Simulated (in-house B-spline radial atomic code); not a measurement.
Configurations of Np II (Np+), with energies counted from [Rn] 5f4 6d1 7s1. Computed with a B-spline radial code for spherical atoms: Dirac-Hartree-Fock, average of configuration, Fermi nucleus of rms radius 5.74355 fm. Energies include first-order Breit, QED and recoil terms.

Occupations are held fixed; configurations that lie above the ionisation limit could autoionise.

```csv
configuration,E - E(ref) (eV),highest orbital,its <r> (bohr)
[Rn] 5f4 7s1 9p1,8.1046,9p3/2,16.66
[Rn] 5f4 5g1 6d1,8.9249,5g7/2,13.73
[Rn] 5f3 6d1 7s1 11p1,12.334,11p3/2,33.7
[Xe] 4f14 5d10 5f5 6s2 6p5 6d1 7s1,23.096,6d5/2,3.043
[Xe] 4f14 5d10 5f4 6s2 6p5 6d1 7s1 11g1,34.913,11g7/2,85.57
```

Problem. Order these further configurations by energy, lowest first.
A. [Rn] 5f4 7s1 9d1
B. [Xe] 4f14 5d10 5f4 6s2 6p5 6d1 7s1 8g1
C. [Rn] 5f4 6d2
D. [Rn] 5f4 7s1 9g1
E. [Rn] 5f4 7s1 11g1

Solution. C (1.6137 eV), A (8.8121 eV), D (9.8849 eV), E (10.108 eV), B (34.511 eV).

Problem. How far above the reference does [Rn] 5f4 6d1 11p1 lie?

Solution. 9.917 eV; its least bound orbital is 11p3/2 with <r> = 34.45 bohr.

Run times: 12 timed runs behind this needed 2.3 to 13 s of wall time each (median 6.2 s), on one thread (processor not recorded).
